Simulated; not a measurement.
Energy difference R1 → P1 + P2, each structure at its B3LYP-D3(BJ)/def2-TZVP stationary point, reached from a drawn start (curvature not checked).
R1, F5Re (SMILES [F][Re]([F])([F])([F])[F]) (charge 0, multiplicity 3):
```xyz
6

Re     0.0000     0.0000     0.0001
F     -0.0002     0.0064     1.9073
F      0.0000    -0.0059    -1.9071
F      1.8233    -0.0138     0.0002
F     -0.9002     1.5857    -0.0054
F     -0.9229    -1.5725     0.0050
```
P1, F4Re (SMILES [F][Re]([F])([F])[F]) (charge 0, multiplicity 4):
```xyz
5

Re     0.0000     0.0000     0.0000
F      0.8991     0.8591     1.4007
F      0.8548    -0.8756    -1.4181
F     -0.8824     0.8952    -1.3886
F     -0.8714    -0.8786     1.4060
```
P2: F atom, charge 0, multiplicity 2.

P less R. No zero-point or thermal terms; open shells are unrestricted; no spin–orbit coupling. The spin states of the d-block species are the ones drawn and need not be the lowest.

Cores are frozen in the correlated methods.

Run with an electronic-structure code (Gaussian orbitals). Each number belongs to the level named beside it. Elements past Kr take the def2 small-core potentials, without spin–orbit coupling.

```csv
level,reaction energy (kcal/mol)
HF/def2-TZVPP,50.88
SVWN5/def2-TZVPP,136.82
BLYP/def2-TZVPP,109.43
revPBE/def2-TZVPP,106.14
BHLYP/def2-TZVPP,90.95
wB97X-V/def2-TZVPP,107.27
wB97M-V/def2-TZVPP,104.33
SCS-MP2/def2-TZVPP,108.14
CCSD(T)/def2-TZVPP,?
```

Complete the blanks.


- CCSD(T)/def2-TZVPP, reaction energy (kcal/mol): 101.04

The program is an electronic-structure code.
